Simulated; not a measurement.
Results of a calculation; reference values are marked as such.
Species: In+. Configuration: [Kr] 4d10 5s2.

Level of theory: non-relativistic Kohn-Sham, BLYP, spin-unpolarised, spherical densities, point nucleus; relativity is left out, which matters for an element this heavy (a radial shooting solver on a logarithmic mesh with Libxc functionals).

Energy parts (Ry):
part                        energy
total                 -11484.93407
kinetic                11480.82784
electron-nucleus      -27296.61310
Hartree                 4642.97569
exchange-correlation    -312.12450

Orbitals (lengths in bohr, moments of r in powers of bohr):
1s: occ. 2; eigenvalue (Ry) -1970.408; <r^2> 0.001290
2s: occ. 2; eigenvalue (Ry) -288.9980; <r^2> 0.02119
2p: occ. 6; eigenvalue (Ry) -269.9562; <r^2> 0.01598
3s: occ. 2; eigenvalue (Ry) -55.04814; <r^2> 0.1494
3p: occ. 6; eigenvalue (Ry) -47.25235; <r^2> 0.1444
3d: occ. 10; eigenvalue (Ry) -32.79980; <r^2> 0.1249
4s: occ. 2; eigenvalue (Ry) -8.67053; <r^2> 0.8735
4p: occ. 6; eigenvalue (Ry) -6.12613; <r^2> 1.000
4d: occ. 10; eigenvalue (Ry) -1.98309; <r^2> 1.634
5s: occ. 2; eigenvalue (Ry) -1.04788; <r^2> 7.569

The highest occupied level is 5s at -14.257 eV. The density falls to 0.001 e/bohr^3 at r = 4.07 bohr. The electron density at the nucleus is 8.274e+04 e/bohr^3. Summed over all electrons, <r^2> = 41.78 bohr^2, which gives a Langevin (diamagnetic) susceptibility term of -33.1 x 10^-6 cm^3/mol.

The run behind this took 0.11 s of wall time on one thread (processor not recorded).
